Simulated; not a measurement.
Consider the redistribution: `O=C=[N][InH2]` + `C[CH2][GaH][Cl]` → `C[CH2][InH2]` + `O=C=[N][GaH][Cl]`.

Gas-phase electronic energies from the program, PBE0-D4/def2-TZVP geometries. CBS: MP2 limit from def2 TZ/QZ plus the TZ coupled-cluster correction, frozen cores. def2 core potentials past Kr. For Ga, In outer-core shells are correlated without core-valence functions, which leaves a few kJ/mol of doubt a bond. Scalar relativity is left out up to krypton. Each species was taken in one conformer, which may not be the lowest.

| species | MP2/def2-QZVPP energy (Eh) |
| --- | --- |
| `O=C=[N][InH2]` | -358.73286 |
| `C[CH2][GaH][Cl]` | -2463.19363 |
| `C[CH2][InH2]` | -269.88403 |
| `O=C=[N][GaH][Cl]` | -2552.03618 |

Problem. Work out ΔE.

Solution. ΔE = (-269.88403) + (-2552.03618) − (-358.73286) − (-2463.19363) = 0.00628 Eh = +3.9 kcal/mol. CCSD(T)/CBS gives +4.8 kcal/mol.

Problem. What do rigid-rotor, harmonic-oscillator terms from PBE0-D4/def2-TZVP frequencies (298.15 K, 1 bar) make of the CCSD(T)/CBS value? (An estimate is asked.)

Solution. Computed: ΔZPE = -0.2 kcal/mol, ΔH = +4.6 kcal/mol, ΔS = -2 J/(mol·K), ΔG = +4.7 kcal/mol. Modes under 50 cm⁻¹ make the entropy rough.

Largest T1 diagnostic among the species: 0.017.

Leaving LDA and LC-ωPBE aside and taking each functional with its dispersion term where it has one, the values, not all of them listed here, spread over 0.7 kcal/mol, from PBE-QIDH to BLYP-D4. LDA lies −0.7 kcal/mol from PBE without D4. At CCSD(T), def2-SVP lies −2.9 kcal/mol from the extrapolated value and def2-TZVPP −1.6 kcal/mol.

Wall times of runs on species here (6 to 10 atoms): BLYP-D4/def2-TZVPP single point (4 runs), 0.65 to 2.1 s each; PBE0-D4/def2-TZVPP single point (4 runs), 0.8 to 3.7 s each; PBE0-D4/def2-TZVP relaxation (4 runs), 21 to 64 s each; PBE0-D4/def2-TZVP vibrational analysis (4 runs), 26 s to 1.8 min each. They ran on 2 to 4 threads of Intel Xeon 6975P-C (where recorded). Some hosts were shared, so the times are rough. The program was a development build.
